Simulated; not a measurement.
The astatine ion At50+, configuration [Ar] 3d10 4s2 4p5. All-electron calculation, scalar-relativistic Kohn-Sham, PBE, spin-unpolarised, spherical densities, point nucleus. Program: a radial shooting solver on a logarithmic mesh with Libxc functionals.

Normalised radial functions P(r) = r R(r), r in bohr:

| r | 4p |
|---|---|
| 0.0009808 | 0.0090 |
| 0.001115 | 0.0111 |
| 0.001267 | 0.0137 |
| 0.00144 | 0.0168 |
| 0.001624 | 0.0204 |
| 0.001845 | 0.0251 |
| 0.002097 | 0.0309 |
| 0.002384 | 0.0380 |
| 0.002709 | 0.0466 |
| 0.003055 | 0.0565 |
| 0.003472 | 0.0692 |
| 0.003946 | 0.0847 |
| 0.004485 | 0.1034 |
| 0.005056 | 0.1244 |
| 0.005747 | 0.1512 |
| 0.006531 | 0.1830 |
| 0.007423 | 0.2207 |
| 0.008437 | 0.2649 |
| 0.009513 | 0.3127 |
| 0.01081 | 0.3707 |
| 0.01229 | 0.4360 |
| 0.01397 | 0.5080 |
| 0.01587 | 0.5853 |
| 0.0179 | 0.6604 |
| 0.02034 | 0.7398 |
| 0.02312 | 0.8129 |
| 0.02628 | 0.8726 |
| 0.02986 | 0.9096 |
| 0.03367 | 0.9141 |
| 0.03827 | 0.8756 |
| 0.04349 | 0.7811 |
| 0.04943 | 0.6216 |
| 0.05618 | 0.3933 |
| 0.06335 | 0.1207 |
| 0.072 | -0.2175 |
| 0.08183 | -0.5759 |
| 0.093 | -0.9108 |
| 0.1057 | -1.1673 |
| 0.1192 | -1.2841 |
| 0.1355 | -1.2282 |
| 0.154 | -0.9578 |
| 0.175 | -0.4804 |
| 0.1989 | 0.1505 |
| 0.2242 | 0.7953 |
| 0.2548 | 1.4230 |
| 0.2896 | 1.8705 |
| 0.3292 | 2.0540 |
| 0.3712 | 1.9693 |
| 0.4218 | 1.6577 |
| 0.4794 | 1.2247 |
| 0.5449 | 0.7899 |
| 0.6193 | 0.4401 |
| 0.6983 | 0.2196 |
| 0.7936 | 0.0880 |
| 0.902 | 0.0289 |
| 1.025 | 0.0076 |
| 1.165 | 0.0015 |
| 1.314 | 0.0003 |
| 1.493 | 0.0000 |
| 1.697 | 0.0000 |

4p: eigenvalue -2936.3 eV, 2 radial nodes at r = 0.0664, 0.193 bohr, <r> = 0.339 bohr, 90 % of the charge inside 0.483 bohr.

Time and hardware: the calculation behind this took 0.11 s of wall time on one thread (processor not recorded).
